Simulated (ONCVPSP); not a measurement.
**Scattering properties, ONCV potential for iron**

ONCVPSP 4.0.1 input, shortened (lines: element, Z, core and valence counts, functional; n l f; lmax; l rc ep ncon nbas qcut; lloc lpopt rc5 dvloc0; l nproj debl; icmod fcfact rcfact), LDA (Perdew-Zunger), scalar-relativistic:

```
  Fe 26.00    3    4        3      upf
    1    0    2.00
    2    0    2.00
    2    1    6.00
    3    0    2.00
    3    1    6.00
    3    2    6.00
    4    0    2.00
    2
    0    1.25    0.00    4    7    9.10
    1    1.35    0.00    4    7    8.80
    2    1.90    0.00    4    9    6.80
    4    2    0.90    0.00
    0    3    3.00
    1    2    2.30
    2    2    3.80
    0    0.00    0.00
```

The phase is arctan(r·R′/R) of the radial function R(r), unwrapped; energies in Ha, scanned from -5 to 5 Ha. A pole is an energy at which the radial function vanishes at the test radius. The pseudo phase is shifted by a multiple of π to meet the all-electron one at the reference energy, and phase errors are pseudo minus all-electron; the curves can meet again beyond the range given. Levels narrower than the energy grid can be missing from the lists of poles.

```tsv
channel	radius (bohr)	reference energy (Ha)	poles, all-electron	poles, pseudo	unbroken range about the reference energy with phases within 0.05 rad	phase error 1 Ha above the reference energy (rad)
s	1.27	-0.20	-2.51	-2.51	the whole range	+0.000
p	1.37	-2.20	-1.49	-1.49	the whole range	+0.000
d	1.93	-0.28	-0.05, 4.25	-0.05, 4.26	below 1.1	+0.019
```

Phases in the d channel:

```csv
E (Ha),all-electron,pseudo
-4.96,1.376,1.376
-4.48,1.364,1.364
-4.00,1.349,1.349
-3.52,1.331,1.331
-3.04,1.308,1.309
-2.56,1.278,1.278
-2.08,1.234,1.235
-1.60,1.162,1.164
-1.12,1.010,1.014
-0.64,0.359,0.367
-0.16,-1.435,-1.435
0.32,-1.838,-1.831
0.80,-2.176,-2.153
1.28,-2.931,-2.865
1.76,-3.925,-3.889
2.24,-4.326,-4.317
2.72,-4.495,-4.493
3.20,-4.589,-4.589
3.68,-4.653,-4.653
4.16,-4.704,-4.703
4.64,-4.750,-4.746
```

The ONCVPSP run behind this took 2.6 s of wall time on one thread (processor not recorded).
